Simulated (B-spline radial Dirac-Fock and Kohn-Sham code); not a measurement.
**Subshell photoionisation cross sections of Sg³⁺ against photon energy**

System: Sg³⁺ in the configuration [Rn] 5f14 6d3 (predicted ground configuration).

Input of the calculation (task.json; shells as n, l, electrons):

```json
{"items": [{
  "Z": 106,
  "q": 3,
  "cfg": [[1, 0, 2], [2, 0, 2], [2, 1, 6], [3, 0, 2], [3, 1, 6], [3, 2, 10], [4, 0, 2], [4, 1, 6], [4, 2, 10], [4, 3, 14], [5, 0, 2], [5, 1, 6], [5, 2, 10], [5, 3, 14], [6, 0, 2], [6, 1, 6], [6, 2, 3]],
  "A": 269,
  "rrms": 5.9666,
  "do": ["binding", "quiet", "photo", "scan"],
  "hv": [38.4, 80, 236.0, 800, 2000, 2984.4, 4000, 4520.0, 5690.0, 6130.0, 8830.0, 46800.0, 80000, 100000, 123000.0, 200000]
}]}
```

Run with: `python xray_run.py task.json out`

Model: a relativistic central-field model (Hartree-Slater potential of the initial state, Latter tail, multipole expansion of the photon field, Dirac-Fock thresholds). Program: a radial atomic solver. Values are in kb; a dash marks an energy below the computed threshold. Values for outer subshells far above threshold carry numerical ripple of a few per cent.

```csv
hν (eV),3p3/2,3d5/2,4d3/2,5d3/2,5f7/2
80,–,–,–,–,7020
236,–,–,–,–,403
800,–,–,–,87.8,254
2000,–,–,133,34.0,44.0
2984.4,–,–,74.0,17.2,15.0
4000,–,–,42.7,9.65,6.27
4520,–,–,33.1,7.48,4.28
5690,–,145,20.0,4.53,2.02
6130,–,118,16.8,3.82,1.57
8830,26.9,40.9,6.77,1.54,0.429
46800,0.512,0.146,0.0412,0.00999,0.000462
80000,0.113,0.0200,0.00641,0.00157,4.29e-05
100000,0.0589,0.00868,0.00292,0.000719,1.60e-05
123000,0.0320,0.00400,0.00141,0.000347,6.41e-06
200000,0.00756,0.000670,0.000256,6.35e-05,7.89e-07
```

At 200000 eV the multipoles beyond E1 give 51.3 % of 3p3/2, 73.2 % of 3d5/2, 71.0 % of 4d3/2, 70.9 % of 5d3/2, 85.0 % of 5f7/2.
